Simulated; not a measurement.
**Worked example: the enthalpy of SiHI3 + C3H6I2 → SiI4 + C3H7I**

Gas-phase species: SiHI3 `I[SiH](I)I`, singlet; C3H6I2 (1,2-diiodopropane) `CC(I)CI`, singlet; SiI4 `I[Si](I)(I)I`, singlet; C3H7I (2-iodopropane) `CC(C)I`, singlet. The partners trade H for I: Si–H and C–I bonds give way to Si–I and C–H.

Shapes, held fixed at every level: PBE0-D4/def2-TZVP. Flexible molecules stand in one conformer, not always the lowest. Programs: an electronic-structure code. The zero-point and thermal terms to 298 K, harmonic and unscaled (PBE0-D4/def2-TZVP), stand in the table.

At B3LYP-D4/def2-TZVPP; 1 Eh = 2625.50 kJ/mol:

| species | energy (Eh) | H(298 K) − E (kJ/mol) | tabulated ΔfH (kJ/mol) |
| --- | --- | --- | --- |
| SiHI3 | -1183.667170 | 49.6 | -74.5 |
| C3H6I2 | -713.613574 | 241.2 | +35.6 |
| SiI4 | -1480.916413 | 34.8 | -110.5 |
| C3H7I | -416.409475 | 263.1 | -40.3 |

Q: Work out the reaction enthalpy at 298 K from the calculation and from the table of heats.

A: 
1. Electronic: (-1480.916413) + (-416.409475) − [(-1183.667170) + (-713.613574)] = -0.045144 Eh = -118.5 kJ/mol.
2. Zero-point and thermal: (34.8) + (263.1) − [(49.6) + (241.2)] = +7.1 kJ/mol.
3. Computed ΔH = -111.4 kJ/mol.
4. From the heats of formation (CRC Handbook of Chemistry and Physics, NIST-JANAF tables): (-110.5) + (-40.3) − [(-74.5) + (35.6)] = -111.9 kJ/mol.
5. Computed less tabulated: +0.5 kJ/mol. Tabulated heats carry uncertainties of their own. The tabulated value of SiHI3 is in doubt (older tables, estimates, or at odds with other calculations) and kept here.

For atoms past krypton def2 sets carry core potentials with scalar relativity.

Timing: 8 timed runs behind this (inputs of 5 to 11 atoms) took 3.6 s to 2.3 min of wall time each (median 25 s), on 2 to 4 threads of various AMD EPYC, Arm Neoverse and Intel Xeon processors, plus one NVIDIA H100 GPU for 3 of the runs. The hosts and some GPUs were shared with other jobs. The program was a development build.
